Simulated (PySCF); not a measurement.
## Static response to an electric field

Species: trans-Hf(NCMe)2Cl4, C₄H₆Cl₄HfN₂ (singlet state).
Cartesian coordinates in Å at the PBE0-D3(BJ)/def2-SVP level; atoms count from 1:
```
atom  x, y, z in Å
Hf1    0.0268    0.0041    0.0036
N2     0.0238   -0.0139    2.2865
C3     0.0060   -0.0142    3.4376
C4    -0.0184   -0.0137    4.8807
H5     0.6854   -0.7674    5.2619
H6    -1.0330   -0.2524    5.2310
H7     0.2703    0.9796    5.2533
N8     0.0160    0.0082   -2.2793
C9    -0.0004    0.0109   -3.4304
C10   -0.0230    0.0110   -4.8736
H11   -0.7139    0.7882   -5.2307
H12   -0.3607   -0.9706   -5.2358
H13    0.9864    0.2152   -5.2584
Cl14   2.4404    0.0172   -0.0163
Cl15  -2.3878   -0.0103   -0.0015
Cl16   0.0133    2.4179    0.0330
Cl17   0.0404   -2.4105   -0.0014
```

Level: CAM-B3LYP/def2-SVPD (PySCF), static field, nuclei fixed, core orbitals frozen in the response. The polarisability tensor in these axes (au):

```
x   152.03   0.00  -0.07
y     0.00 152.03   0.07
z    -0.07   0.07 188.97
```

Problem. Give the principal values, the mean and the anisotropy Δα = √{½[(α1 − α2)² + (α2 − α3)² + (α1 − α3)²]}.

Solution. Principal values 152.03, 152.03 and 188.97 au; mean 164.35 au = 24.35 Å³ = 27.10 × 10⁻⁴⁰ C²·m²/J; Δα = 36.94 au (22 % of the mean).

Problem. What is the dipole moment?

Solution. 0.16 D at this geometry.

Problem. Refractivity n − 1 of an ideal gas of it at 298.15 K and 1 atm, from the electronic α?

Solution. N = p/kT = 2.4615 × 10¹⁹ cm⁻³, so n − 1 = 2π × N × 24.35 × 10⁻²⁴ cm³ = 3767 × 10⁻⁶ at long wavelengths.

Problem. Molar refractivity from α?

Solution. Lorentz–Lorenz: R = (4π/3)N_A α = 2.5225 cm³/(mol·Å³) × 24.35 Å³ = 61.4 cm³/mol, in the limit of long wavelengths.

Problem. Find the Langevin capture rate constant for H3O+ (19.018 u) meeting this molecule (401.875 u), k = 2.342 × 10⁻⁹ cm³/s × √(α in Å³ / reduced mass in u).

Solution. The reduced mass is 18.16 u, so k = 2.71 × 10⁻⁹ cm³/s.

Problem. Form Σ f/ω² (atomic units) for the 10 lowest TDDFT singlets, given as eV and f, and set it beside the mean polarisability, which is this sum over all singlets: 4.49, 0.0000; 4.49, 0.0000; 4.94, 0.0000; 4.96, 0.0000; 5.03, 0.0000; 5.04, 0.0076; 5.34, 0.0361; 5.34, 0.0361; 5.47, 0.0000; 5.65, 0.0132.

Solution. They add up to 2.40 au, 1.5 % of the 164.35 au; the largest single term is 0.94 au, from the state at 5.34 eV. Terms in order: 0.00, 0.00, 0.00, 0.00, 0.00, 0.22, 0.94, 0.94, 0.00, 0.31 au. Higher excitations give the rest. The strengths listed sum to 0.093.

Geometry: PBE0-D3(BJ)/def2-SVP; no solvent, vibrations or thermal averaging. Atoms past krypton carry effective core potentials; spin–orbit coupling is left out.

The run behind these numbers computed excited states as well. On Intel Xeon at 2.50 GHz, one thread (shared host), this took 7.9 min (with the writing of density and orbital grids) and 1.9 GiB of memory at its peak.
